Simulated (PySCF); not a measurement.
## The 20-electron isoelectronic series, spin-free X2C

Calculated with PySCF 2.14 from differences of total energies of unrestricted determinants, without spin-orbit coupling. Each ion has its own even-tempered basis scaled to its charge (24s16p6d6f for the first); frozen: [Ne]. Ionisation energies in eV.

| ion | configuration | UHF | LDA | PBE | PBE0 | r2SCAN | MP2 (outer shells) | NIST (with spin-orbit, Breit and QED) |
| --- | --- | --- | --- | --- | --- | --- | --- | --- |
| Ca | [Ar] 4s2 (1S) | 5.137 | 6.234 | 6.091 | 6.015 | 5.833 | 5.968 | 6.113 |
| Kr¹⁶⁺ | [Ar] 3d2 (3F) | 590.47 | 590.92 | 591.04 | 591.25 | 591.93 | 590.66 | 591 ± 3 (t) |
| Ru²⁴⁺ | [Ar] 3d2 (3F) | 1184.6 | 1184.5 | 1184.9 | 1185.1 | 1186.1 | 1184.5 | 1187 ± 4 (t) |
| Sn³⁰⁺ | [Ar] 3d2 (3F) | 1758.6 | 1758.1 | 1758.6 | 1759.0 | 1760.2 | 1758.4 | 1763 ± 4 (t) |
| Ba³⁶⁺ | [Ar] 3d2 (3F) | 2443.1 | 2442.2 | 2442.9 | 2443.3 | 2444.7 | 2442.8 | 2452 ± 5 (t) |
| Sm⁴²⁺ | [Ar] 3d2 (3F) | 3238.6 | 3237.3 | 3238.2 | 3238.7 | 3240.3 | 3238.2 | 3253 ± 4 (t) |
| Er⁴⁸⁺ | [Ar] 3d2 (3F) | 4145.8 | 4144.0 | 4145.2 | 4145.7 | 4147.5 | 4145.4 | 4170 ± 4 (t) |
| W⁵⁴⁺ | [Ar] 3d2 (3F) | 5165.7 | 5163.4 | 5164.8 | 5165.4 | 5167.4 | 5165.2 | 5209 ± 4 (s) |
| Hg⁶⁰⁺ | [Ar] 3d2 (3F) | 6299.0 | 6296.3 | 6297.9 | 6298.6 | 6300.8 | 6298.6 | 6356 ± 10 (t) |
| Rn⁶⁶⁺ | [Ar] 3d2 (3F) | 7547.0 | 7543.7 | 7545.7 | 7546.4 | 7548.8 | 7546.6 | 7630 ± 40 (t) |
| U⁷²⁺ | [Ar] 3d2 (3F) | 8911.1 | 8907.2 | 8909.4 | 8910.2 | 8912.9 | 8910.7 | 9030 ± 70 (t) |
| Cf⁷⁸⁺ | [Ar] 3d2 (3F) | 10392.4 | 10388.0 | 10390.6 | 10391.4 | 10394.3 | 10392.1 | 10550 ± 120 (t) |
| Rf⁸⁴⁺ | [Ar] 3d2 (3F) | 11992.5 | 11987.5 | 11990.4 | 11991.3 | 11994.3 | 11992.3 | 12200 ± 200 (t) |
| Ds⁹⁰⁺ | [Ar] 3d2 (3F) | 13713.0 | 13707.4 | 13710.6 | 13711.6 | 13714.8 | 13712.9 | 14000 ± 300 (t) |

Each ion has its own basis, so a series isn't perfectly smooth.

NIST values marked (s) are semi-empirical, (t) theoretical. Open shells are high-spin determinants of the terms that Hund's rules give.

Spin-orbit coupling of the open shells is absent from the calculated values and included in NIST's; it grows fast with Z.
